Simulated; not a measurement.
# Molecular dynamics of C₂H₁₀AlB₂NSi

input.yaml

```yaml
crystal:
  periodic: [false, false, false]
  atoms:
    - { symbol: C, position_ang: [-0.099234, -2.790142, -0.530751] }
    - { symbol: B, position_ang: [-0.042953, -1.291928, -0.096602] }
    - { symbol: C, position_ang: [0.315286, -0.16691, -1.135157] }
    - { symbol: "N", position_ang: [0.17204, -0.534839, -2.419287] }
    - { symbol: B, position_ang: [0.678812, 1.289657, -0.71827] }
    - { symbol: Si, position_ang: [-0.492455, 2.303085, 0.440226] }
    - { symbol: Al, position_ang: [-0.125746, 1.448651, 2.546521] }
    - { symbol: H, position_ang: [-0.158001, -2.890106, -1.624189] }
    - { symbol: H, position_ang: [-0.926631, -3.33573, -0.060548] }
    - { symbol: H, position_ang: [0.829821, -3.283508, -0.200074] }
    - { symbol: H, position_ang: [-0.229374, -0.986387, 1.03164] }
    - { symbol: H, position_ang: [0.427751, 0.326638, -3.021628] }
    - { symbol: H, position_ang: [1.718482, 1.716657, -1.061946] }
    - { symbol: H, position_ang: [-1.872785, 2.121937, 0.048883] }
    - { symbol: H, position_ang: [-0.211567, 3.720905, 0.361519] }
    - { symbol: H, position_ang: [-1.280791, 0.947094, 3.371154] }
    - { symbol: H, position_ang: [1.278444, 1.404626, 3.108809] }
basis:
  gaussian: { orbitals: STO-3G }
hamiltonian:
  xc: pbe0
md:
  timestep: 0.5
  n_steps: 261
  ensemble: nve
  temperature: 500.0
  initial_velocities: maxwell_boltzmann
  seed: 833752
```

Run as:

```bash
$ dft run input.yaml --threads 1 --pin off --max-ram 2048MiB --backend cpu --events-out ev --progress --plain --runs-dir out
```

It starts from a partly relaxed structure (largest force component 0.27 eV/Å).

Output, in part (one step line in 9, the closing report, with atoms numbered from 0):

```
md step     0: t =     0.00 fs  T =   500.0 K  F+E_penalty+E_count = -19307.31002016 eV  E_kin = 0.969450 eV  conserved = -19306.34057017 eV  (24 SCF iters)
md step     9: t =     4.50 fs  T =   321.1 K  F+E_penalty+E_count = -19306.96149829 eV  E_kin = 0.622514 eV  conserved = -19306.33898392 eV  (28 SCF iters)
md step    18: t =     9.00 fs  T =   210.9 K  F+E_penalty+E_count = -19306.74709419 eV  E_kin = 0.408948 eV  conserved = -19306.33814651 eV  (28 SCF iters)
md step    27: t =    13.50 fs  T =   223.0 K  F+E_penalty+E_count = -19306.77078649 eV  E_kin = 0.432391 eV  conserved = -19306.33839549 eV  (29 SCF iters)
md step    36: t =    18.00 fs  T =   297.1 K  F+E_penalty+E_count = -19306.91448109 eV  E_kin = 0.576020 eV  conserved = -19306.33846094 eV  (28 SCF iters)
md step    45: t =    22.50 fs  T =   368.0 K  F+E_penalty+E_count = -19307.05272988 eV  E_kin = 0.713515 eV  conserved = -19306.33921523 eV  (28 SCF iters)
md step    54: t =    27.00 fs  T =   288.2 K  F+E_penalty+E_count = -19306.89780409 eV  E_kin = 0.558859 eV  conserved = -19306.33894540 eV  (28 SCF iters)
md step    63: t =    31.50 fs  T =   259.4 K  F+E_penalty+E_count = -19306.84159810 eV  E_kin = 0.503033 eV  conserved = -19306.33856490 eV  (28 SCF iters)
md step    72: t =    36.00 fs  T =   225.9 K  F+E_penalty+E_count = -19306.77542166 eV  E_kin = 0.438027 eV  conserved = -19306.33739443 eV  (28 SCF iters)
md step    81: t =    40.50 fs  T =   310.7 K  F+E_penalty+E_count = -19306.94084090 eV  E_kin = 0.602383 eV  conserved = -19306.33845778 eV  (28 SCF iters)
md step    90: t =    45.00 fs  T =   301.2 K  F+E_penalty+E_count = -19306.92277712 eV  E_kin = 0.583923 eV  conserved = -19306.33885392 eV  (28 SCF iters)
md step    99: t =    49.50 fs  T =   246.0 K  F+E_penalty+E_count = -19306.81554224 eV  E_kin = 0.477062 eV  conserved = -19306.33848048 eV  (28 SCF iters)
md step   108: t =    54.00 fs  T =   188.2 K  F+E_penalty+E_count = -19306.70284099 eV  E_kin = 0.364906 eV  conserved = -19306.33793526 eV  (28 SCF iters)
md step   117: t =    58.50 fs  T =   232.3 K  F+E_penalty+E_count = -19306.78830687 eV  E_kin = 0.450326 eV  conserved = -19306.33798113 eV  (28 SCF iters)
md step   126: t =    63.00 fs  T =   276.6 K  F+E_penalty+E_count = -19306.87444186 eV  E_kin = 0.536297 eV  conserved = -19306.33814443 eV  (28 SCF iters)
md step   135: t =    67.50 fs  T =   282.1 K  F+E_penalty+E_count = -19306.88564607 eV  E_kin = 0.546925 eV  conserved = -19306.33872132 eV  (29 SCF iters)
md step   144: t =    72.00 fs  T =   260.4 K  F+E_penalty+E_count = -19306.84346976 eV  E_kin = 0.504806 eV  conserved = -19306.33866422 eV  (28 SCF iters)
md step   153: t =    76.50 fs  T =   247.0 K  F+E_penalty+E_count = -19306.81717577 eV  E_kin = 0.478875 eV  conserved = -19306.33830056 eV  (28 SCF iters)
md step   162: t =    81.00 fs  T =   262.9 K  F+E_penalty+E_count = -19306.84840115 eV  E_kin = 0.509811 eV  conserved = -19306.33859060 eV  (25 SCF iters)
md step   171: t =    85.50 fs  T =   248.6 K  F+E_penalty+E_count = -19306.82059653 eV  E_kin = 0.481998 eV  conserved = -19306.33859878 eV  (28 SCF iters)
md step   180: t =    90.00 fs  T =   261.0 K  F+E_penalty+E_count = -19306.84494448 eV  E_kin = 0.506100 eV  conserved = -19306.33884405 eV  (25 SCF iters)
md step   189: t =    94.50 fs  T =   275.6 K  F+E_penalty+E_count = -19306.87326120 eV  E_kin = 0.534398 eV  conserved = -19306.33886337 eV  (28 SCF iters)
md step   198: t =    99.00 fs  T =   351.9 K  F+E_penalty+E_count = -19307.02143409 eV  E_kin = 0.682245 eV  conserved = -19306.33918909 eV  (25 SCF iters)
md step   207: t =   103.50 fs  T =   294.3 K  F+E_penalty+E_count = -19306.90914899 eV  E_kin = 0.570531 eV  conserved = -19306.33861843 eV  (28 SCF iters)
md step   216: t =   108.00 fs  T =   316.7 K  F+E_penalty+E_count = -19306.95335081 eV  E_kin = 0.614047 eV  conserved = -19306.33930359 eV  (25 SCF iters)
md step   225: t =   112.50 fs  T =   267.2 K  F+E_penalty+E_count = -19306.85647317 eV  E_kin = 0.518049 eV  conserved = -19306.33842441 eV  (28 SCF iters)
md step   234: t =   117.00 fs  T =   281.2 K  F+E_penalty+E_count = -19306.88333643 eV  E_kin = 0.545279 eV  conserved = -19306.33805702 eV  (25 SCF iters)
md step   243: t =   121.50 fs  T =   326.6 K  F+E_penalty+E_count = -19306.97207723 eV  E_kin = 0.633195 eV  conserved = -19306.33888219 eV  (28 SCF iters)
md step   252: t =   126.00 fs  T =   264.7 K  F+E_penalty+E_count = -19306.85223888 eV  E_kin = 0.513305 eV  conserved = -19306.33893381 eV  (25 SCF iters)
md step   261: t =   130.50 fs  T =   262.3 K  F+E_penalty+E_count = -19306.84754408 eV  E_kin = 0.508636 eV  conserved = -19306.33890796 eV  (25 SCF iters)
Total energy: -19306.84756689 eV, -709.5135614319 hartree
Atom 0 at     0.229638    -2.513137     0.068904 Å, force     1.960769    -0.272524    -0.824107 eV/Å
Atom 1 at    -0.045707    -0.987967     0.067589 Å, force    -0.006458    -0.863831    -0.576259 eV/Å
Atom 2 at     0.152096    -0.075709    -1.178888 Å, force    -0.703900     0.892693    -1.142731 eV/Å
Atom 3 at    -0.183560    -0.478970    -2.439731 Å, force     0.362106     0.102273     1.115808 eV/Å
Atom 4 at     0.597334     1.402392    -0.900659 Å, force     1.955107    -0.267458     0.476603 eV/Å
Atom 5 at    -0.231881     2.429353     0.455300 Å, force    -1.777908     0.319228     0.434609 eV/Å
Atom 6 at    -0.276617     0.929569     2.246279 Å, force    -0.105290     1.251265    -0.419164 eV/Å
Atom 7 at     1.156965    -2.640373    -0.556321 Å, force    -0.627452    -0.076847     0.559114 eV/Å
Atom 8 at    -0.520597    -3.031857    -0.530369 Å, force    -0.517062    -0.234607     0.046719 eV/Å
Atom 9 at     0.420299    -3.032280     1.024190 Å, force    -0.502306     0.331640    -0.209832 eV/Å
Atom 10 at    -0.347712    -0.528350     1.114647 Å, force    -0.096617     0.303815     0.267359 eV/Å
Atom 11 at     0.054282     0.365514    -3.087664 Å, force    -0.063300    -0.291219     0.294641 eV/Å
Atom 12 at     1.720738     1.711571    -1.191849 Å, force    -0.744372    -0.285661    -0.394438 eV/Å
Atom 13 at    -1.667742     2.484600     0.127211 Å, force     0.536226     0.121057     0.127938 eV/Å
Atom 14 at     0.168246     3.825432     0.619217 Å, force     0.163219    -0.499170    -0.092492 eV/Å
Atom 15 at    -1.623101     0.644785     2.769572 Å, force    -0.633651    -0.222494     0.126190 eV/Å
Atom 16 at     0.862699     0.686984     3.136744 Å, force     0.800889    -0.308159     0.210041 eV/Å
Dipole moment:     0.175052    -0.095921     0.008976 e Å
```

The run went to its last step. The conserved energy stayed within 0.19 meV per atom of its start (net change 0.098 meV per atom), so the integration is sound. The temperature averaged 0.56 of the 500 K drawn at the start: a run that starts near a minimum puts about half its kinetic energy into the potential. A run of 0.13 ps of so small a system gives no equilibrium averages. Limits of this set-up: minimal basis.

Joined: Al7–H11 2.87 → 1.85 Å. Pairs count as bonded within 1.25 times the sum of covalent radii (0.12 Å more for H–H).

Last frame:

```xyz
17
Properties=species:S:1:pos:R:3
C 0.230 -2.513 0.069
B -0.046 -0.988 0.068
C 0.152 -0.076 -1.179
N -0.184 -0.479 -2.440
B 0.597 1.402 -0.901
Si -0.232 2.429 0.455
Al -0.277 0.930 2.246
H 1.157 -2.640 -0.556
H -0.521 -3.032 -0.530
H 0.420 -3.032 1.024
H -0.348 -0.528 1.115
H 0.054 0.365 -3.088
H 1.721 1.712 -1.192
H -1.668 2.485 0.127
H 0.168 3.825 0.619
H -1.623 0.645 2.770
H 0.863 0.687 3.137
```

Run time: 19 min on 1 thread of Arm Neoverse V2 (shared host), peak memory 0.14 GiB.
